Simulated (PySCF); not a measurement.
Sn(All)2(H)2, SMILES C=C[CH2][SnH2][CH2]C=C (C6H12Sn) (GFN2-xTB optimised geometry):

```
19

Sn    -0.131    -0.425     0.000
C     -1.047    -1.492    -1.707
C     -2.515    -1.385    -1.658
C     -3.221    -0.533    -2.383
C      2.093    -0.425     0.000
C      2.615     0.076    -1.282
C      3.024     1.318    -1.484
H     -0.699     1.170     0.000
H     -0.713    -1.047     1.476
H     -0.648    -1.041    -2.613
H     -0.723    -2.529    -1.651
H     -3.012    -2.047    -0.963
H     -4.293    -0.482    -2.318
H     -2.746     0.142    -3.077
H      2.414    -1.446     0.191
H      2.400     0.206     0.829
H      2.636    -0.639    -2.095
H      3.012     2.047    -0.690
H      3.397     1.649    -2.437
```

Level of theory: PySCF with B3LYP/def2-SVP, def2 effective core potentials past Kr.

Task: What are the frontier orbital energies and the dipole moment?

Result: HOMO-2 -8.35 eV, HOMO-1 -6.77 eV, HOMO -6.26 eV, LUMO -0.33 eV, LUMO+1 0.17 eV; dipole moment 0.98 D.

On the same geometry PBE/def2-SVP, def2 effective core potentials past Kr (PySCF) gives HOMO-2 -7.32 eV, HOMO-1 -5.92 eV, HOMO -5.47 eV, LUMO -1.06 eV, LUMO+1 -0.58 eV; dipole moment 0.95 D.
